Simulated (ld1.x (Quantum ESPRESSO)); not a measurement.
# Plane-wave convergence, TM potential for arsenic

As, norm-conserving Troullier–Martins (Kleinman–Bylander form), made with ld1.x (Quantum ESPRESSO) 7.5 (LDA (PZ), scalar-relativistic). Core [Ne], reference 3s2 3p6 3d10 4s2 4p1 (charge +2). Waves: 3p (bound): rc 0.70 bohr; 3d (bound): rc 1.30 bohr; 3s (bound): rc 0.75 bohr. Local part: the s channel. Core correction: Bessel-smoothed model core inside 0.45 bohr.

Occupied shells without a wave of their own: 4p, 4s. They enter only through the test configuration that unscreens the potential, and ld1.x also counts them in the model core charge.

The pseudo-atom Hamiltonian at the reference potential is diagonalised in spherical Bessel functions j_l(qr) that vanish at 20 bohr, with q² up to the cutoff. All-electron valence levels (Ry): 3p -11.3805, 4p -1.6873, 3d -4.5752, 3s -15.5032, 4s -2.4826.

Task: How do the lowest levels (Ry) of each channel move with the cutoff, and are there ghosts?

Result:

```
cutoff (Ry)      p #1     p #2     d #1      s #1     s #2     s #3     f #1  Σ f·Δε (mRy)
          8   -3.5913  -0.8541  -0.8904  -11.3476  -1.7601  -0.6028  -0.2941       94278.7
         15   -5.7298  -1.1074  -1.0232  -13.7276  -2.1542  -0.7006  -0.2949       74318.3
         25   -7.9016  -1.3213  -1.2067  -14.6463  -2.3998  -0.7612  -0.2950       56910.4
         35   -9.4148  -1.4667  -1.4466  -14.7121  -2.4533  -0.7755  -0.2951       45047.9
         50  -10.5660  -1.5866  -2.0639  -14.8182  -2.4577  -0.7767  -0.2951       31627.7
         70  -11.1721  -1.6618  -3.1159  -15.1118  -2.4789  -0.7808  -0.2951       16765.7
        100  -11.3615  -1.6938  -4.2101  -15.3951  -2.5125  -0.7880  -0.2951        4021.5
        140  -11.3688  -1.6965  -4.5545  -15.4705  -2.5274  -0.7914  -0.2951         350.2
        180  -11.3739  -1.6969  -4.5742  -15.4734  -2.5282  -0.7917  -0.2951         115.4
        260  -11.3804  -1.6982  -4.5747  -15.4972  -2.5297  -0.7920  -0.2952          18.6
        400  -11.3807  -1.6983  -4.5752  -15.5024  -2.5306  -0.7922  -0.2952           0.0
```

Result: no extra level below or beside the all-electron valence levels (p, d, s, f tested); 10 mRy is reached at 300 Ry and 1 mRy at over 300 Ry.

The potential misses its own reference levels by up to 0.7 eV. ld1.x takes every shell without a wave as core, so the model core holds the 4p, 4s electrons as well and exchange and correlation see them twice. This cancels in the reference configuration, but the file is broken for other ones, and its errors say nothing about a proper core correction. Its largest configuration-test error is -1317 meV.

Timing: the run behind this needed 2.5 s of wall time on one thread (processor not recorded).
